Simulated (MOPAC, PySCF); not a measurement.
[Zn(OCH3)2], neutral singlet in the gas phase. 

Cartesian coordinates (Å):
```xyz
11

Zn    -0.1086    -0.0553     0.1168
O      1.3193    -0.0819     1.1828
C      1.3273    -0.6406     2.4703
H      0.6187    -0.1498     3.1843
H      2.3466    -0.5199     2.9056
H      1.1020    -1.7369     2.4927
O     -1.2988     0.1493    -1.1937
C     -2.6324    -0.2815    -1.1172
H     -2.7471    -1.3869    -0.9831
H     -3.1458    -0.0255    -2.0731
H     -3.2227     0.2066    -0.3009
```
Charge 0, spin multiplicity 1.

All levels are single points at this geometry (PBE-D3(BJ)/def2-SVP); Pople sets use spherical d functions. Orbital energies aren't observables, and empty levels follow the basis.

```tsv
level	HOMO (eV)	LUMO (eV)	gap (eV)	dipole (D)	vertical IE, Delta-SCF (eV)
B3LYP-D3(BJ)/def2-TZVP in PySCF	-7.09	-1.51	5.58	2.09	–
TPSSh-D3(BJ)/def2-TZVP in PySCF	-6.46	-1.52	4.94	2.02	–
B3LYP/3-21G in PySCF	-6.28	-1.05	5.23	2.46	–
B3LYP/LANL2DZ in PySCF	-6.76	-1.50	5.25	2.96	–
BP86/6-31G* (LANL2DZ on Zn) in PySCF	-5.46	-1.95	3.52	1.90	–
AM1 in MOPAC	-10.48	0.04	10.53	2.53	–
```
